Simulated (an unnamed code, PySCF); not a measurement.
In(F)(vinyl)(NH2) (C2H5FInN), SMILES C=[CH][In]([NH2])[F].

Geometry optimised at B3LYP-D3(BJ)/def2-SVP. The structure was generated by enumeration; whether it is a known compound was not checked. The def2 effective core potentials stand for the cores of In; spin–orbit coupling is left out. Other conformers were not sampled.

Vertical ionisation energy (IE) and electron affinity (EA) in eV. Rows of orbital energies are one-electron estimates. Where ΔSCF, EOM or ADC give a negative EA the extra electron is unbound and the value depends on the basis.

```tsv
level	IE	EA
−ε(HOMO), −ε(LUMO), ωB97X/def2-TZVP (PySCF)	9.83	-0.50
−ε(HOMO), −ε(LUMO), PBE/def2-TZVP (PySCF)	6.02	2.21
ΔSCF, PBE0/def2-SVPD (unnamed code), final states of multiplicity 2 and 2	9.51	-0.07
ΔSCF, PBE/def2-SVPD (unnamed code), final states of multiplicity 2 and 2	9.26	0.02
```

Task: What vertical singlet–triplet gap does ΔSCF give with PBE0/def2-SVPD (unnamed code) and with PBE/def2-SVPD (unnamed code)? (An estimate is asked for; the answer gives what the named calculation found.)

Result: 4.06 and 4.09 eV (triplet above singlet where positive).
